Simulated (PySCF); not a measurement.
[PySCF 2.14.0 with density-fitted response routines: shieldings: GIAO PBE0/pcSseg-1; coordinates at the GFN2-xTB level; fast rotation and ring inversion assumed for equivalent nuclei; non-relativistic Hamiltonian; one computed conformer; in vacuum]

Scale: 1H (31.72 ppm), 13C (186.93 ppm) vs TMS (reference shieldings calculated alike). Shifts are as computed. Against solution values, carbons near 30 ppm lie about +3 ppm off and those near 130 ppm about +5 ppm; carbons on Cl a further +6 ppm. Of 1211 compounds with measured shifts, 218 miss one by over three times the rms of a fit or turn the order of signals round; such compounds aren't used in these exercises. Carbons bonded to Cl come out too deshielded.

(1) Order these molecules by the shift of their most deshielded carbon, lowest δ first.
A. C#CCn1ccnn1
B. Fc1ccc(Cl)cc1
C. C#Cc1nncn1C
D. C=C[SiH2][C@@H](C)C1=C[SiH2]C1

(2) Order these molecules by the shift of their most shielded carbon-bound hydrogen, lowest δ first.
A. C=C[SiH2][C@@H](C)C1=C[SiH2]C1
B. C#CCn1ccnn1
C. C#Cc1nncn1C
D. Fc1ccc(Cl)cc1

(3) How many 13C and 1H signals does each give (equivalence by symmetry and fast rotation, but not about amide C–N or C=N bonds)? `C=C[SiH2][C@@H](C)C1=C[SiH2]C1`, `C#CCn1ccnn1`, `C#Cc1nncn1C`, `Fc1ccc(Cl)cc1`

Answers

(1) A (139.3 ppm, aromatic CH next to a ring nitrogen), C (145.9 ppm, aromatic CH between two ring heteroatoms), B (171.2 ppm, aromatic carbon bearing fluorine), D (179.3 ppm, fully substituted alkene carbon).

(2) A (1.36 ppm, hydrogen on a methyl carbon), B (1.95 ppm, hydrogen on a terminal alkyne carbon), C (3.22 ppm, hydrogen on a terminal alkyne carbon), D (7.32 ppm, hydrogen on an aromatic CH).

(3) C=C[SiH2][C@@H](C)C1=C[SiH2]C1: 7 C, 12 H; C#CCn1ccnn1: 5 C, 4 H; C#Cc1nncn1C: 5 C, 3 H; Fc1ccc(Cl)cc1: 4 C, 2 H.

Run times: 4 timed runs behind this (PBE0/pcSseg-1 NMR shielding; inputs of 12 to 23 atoms) took 17 s to 2.2 min of wall time each, on one thread of various Arm Neoverse processors (where recorded). Some hosts were shared with other jobs, which can slow a run.
